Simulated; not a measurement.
Species: the nobelium ion No+. Configuration: [Rn] 5f13.5 7s1.5 (fractional occupations, a model configuration).

All-electron calculation, Dirac Kohn-Sham, PBE, spin-unpolarised, spherical densities, point nucleus; open shells fill j = l - 1/2 first. Program: a radial shooting solver on a logarithmic mesh with Libxc functionals.

Energy parts (hartree):
part                       energy
total                 -36811.7595
kinetic                48536.8694
electron-nucleus      -98247.0737
Hartree                13482.3040
exchange-correlation    -583.8592

Orbitals (lengths in bohr, moments of r in powers of bohr; r(max) is where P^2 peaks):
orbital  occ.  eigenvalue (hartree)      <r^2>    r(max)  small-component weight
1s1/2       2             -5512.744  0.0001916  0.006594                1.64e-01
2s1/2       2             -1072.580   0.002774   0.04101                3.95e-02
2p1/2       2             -1036.707   0.001864   0.02829                3.96e-02
2p3/2       4             -797.8419   0.003020   0.03864                3.18e-02
3s1/2       2             -279.4041    0.01808    0.1167                1.37e-02
3p1/2       2             -263.2738    0.01608    0.1073                1.37e-02
3p3/2       4             -206.7504    0.02210    0.1276                1.14e-02
3d3/2       4             -182.6427    0.01636   0.09730                1.13e-02
3d5/2       6             -171.9872    0.01792    0.1025                1.07e-02
4s1/2       2             -75.42397    0.08222    0.2587                5.18e-03
4p1/2       2             -67.97669    0.08105    0.2539                5.07e-03
4p3/2       4             -52.49561     0.1064    0.2920                4.18e-03
4d3/2       4             -41.12075     0.1031    0.2784                3.96e-03
4d5/2       6             -38.41329     0.1107    0.2888                3.76e-03
4f5/2       6             -23.42434    0.09902    0.2401                3.42e-03
4f7/2       8             -22.66336     0.1025    0.2445                3.34e-03
5s1/2       2             -17.69633     0.3328    0.5241                1.83e-03
5p1/2       2             -14.60241     0.3538    0.5342                1.72e-03
5p3/2       4             -10.52634     0.4654    0.6094                1.37e-03
5d3/2       4              -6.09594     0.5573    0.6422                1.15e-03
5d5/2       6              -5.49919     0.6028    0.6654                1.07e-03
5f5/2       6              -0.62226      1.271    0.7760                5.94e-04
5f7/2     7.5              -0.53444      1.383    0.7930                5.60e-04
6s1/2       2              -2.69680      1.615     1.095                4.42e-04
6p1/2       2              -1.77065      2.015     1.184                3.53e-04
6p3/2       4              -1.14674      2.987     1.409                2.35e-04
7s1/2     1.5              -0.38869      12.33     2.873                5.30e-05

The highest occupied level is 7s1/2 at -10.577 eV. Summed over all electrons, <r^2> = 68.37 bohr^2, which gives a Langevin (diamagnetic) susceptibility term of -54.2 x 10^-6 cm^3/mol.

Run time: the calculation behind this took 0.25 s of wall time on one thread (processor not recorded).
